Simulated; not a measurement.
The numbers below are computed, except where a source is named.
Correlation energies from several functionals, in hartree. Species: Ti4+ [Ar]; Ag [Kr] 4d10 5s1; Mo+ [Kr] 4d5; Tl3+ [Xe] 4f14 5d10; Mn [Ar] 3d5 4s2. Code: a radial shooting solver on a logarithmic mesh with Libxc functionals. Model: non-relativistic Kohn-Sham, r2SCAN, spin-polarised, spherical densities, point nucleus; meta-GGA in the generalised Kohn-Sham scheme. Every spin shell is full or empty, so the densities are truly spherical. Functionals are evaluated on that one density, not self-consistently.

functional      Ti4+       Ag      Mo+     Tl3+       Mn
PW92         -1.5859  -4.4423  -3.7995  -8.3088  -2.0520
VWN5         -1.5934  -4.4620  -3.8171  -8.3429  -2.0620
PBE         -0.76653  -2.4750  -2.0767  -4.8980  -1.0429
P86         -0.87882  -2.8035  -2.3520  -5.4920  -1.1918
AM05         -1.4457  -4.1342  -3.5290  -7.8371  -1.8797
OP (B88)    -0.79842  -2.2949  -1.9320  -4.2404  -1.0363
TPSS        -0.77099  -2.4759  -2.0759  -4.8956  -1.0472
B95         -0.93085  -2.9961  -2.5011  -6.0855  -1.2334

Run times: 5 timed runs behind this took 0.18 to 0.36 s of wall time each (median 0.27 s), on one thread (processor not recorded).
